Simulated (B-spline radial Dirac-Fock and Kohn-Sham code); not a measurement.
Magnetic form factor of the 5f shell of Lr⁵⁺

System: the Lr⁵⁺ ion in the configuration [Rn] 5f12.

The computed values come from a B-spline atomic structure program: configuration-average Dirac-Fock orbitals. ⟨j_K⟩ is the integral of the 5f radial density with the spherical Bessel function j_K(4πsr), s = sin θ/λ.

Hund's rules give S = 1, L = 5, J = 6 for 5f12, so g = 1.167, and the dipole approximation is F = ⟨j0⟩ + C₂⟨j2⟩ with C₂ = (2 − g)/g = 0.714.

```tsv
s (Å⁻¹)	⟨j0⟩	⟨j2⟩	⟨j4⟩	⟨j6⟩	F (dipole)
0	1.0000	0.0000	0.0000	0.0000	1.0000
0.05	0.9818	0.0073	0.0000	0.0000	0.9870
0.1	0.9293	0.0278	0.0003	0.0000	0.9491
0.15	0.8482	0.0585	0.0016	0.0000	0.8900
0.2	0.7469	0.0946	0.0047	0.0002	0.8145
0.25	0.6347	0.1315	0.0101	0.0006	0.7287
0.3	0.5202	0.1650	0.0181	0.0014	0.6380
0.35	0.4106	0.1919	0.0286	0.0029	0.5477
0.4	0.3111	0.2106	0.0408	0.0053	0.4615
0.45	0.2248	0.2205	0.0540	0.0087	0.3823
0.5	0.1530	0.2222	0.0672	0.0130	0.3117
0.6	0.0518	0.2052	0.0908	0.0240	0.1984
0.7	-0.0017	0.1711	0.1068	0.0367	0.1205
0.8	-0.0218	0.1305	0.1137	0.0490	0.0714
0.9	-0.0218	0.0913	0.1122	0.0593	0.0434
1	-0.0119	0.0580	0.1040	0.0667	0.0295
1.1	0.0010	0.0322	0.0915	0.0706	0.0241
1.2	0.0131	0.0142	0.0768	0.0713	0.0233
1.4	0.0284	-0.0030	0.0473	0.0648	0.0263
1.6	0.0314	-0.0041	0.0238	0.0520	0.0284
```

Radial moments of the shell: ⟨r²⟩ = 0.9980, ⟨r⁴⟩ = 1.778, ⟨r⁶⟩ = 5.294 in powers of bohr.
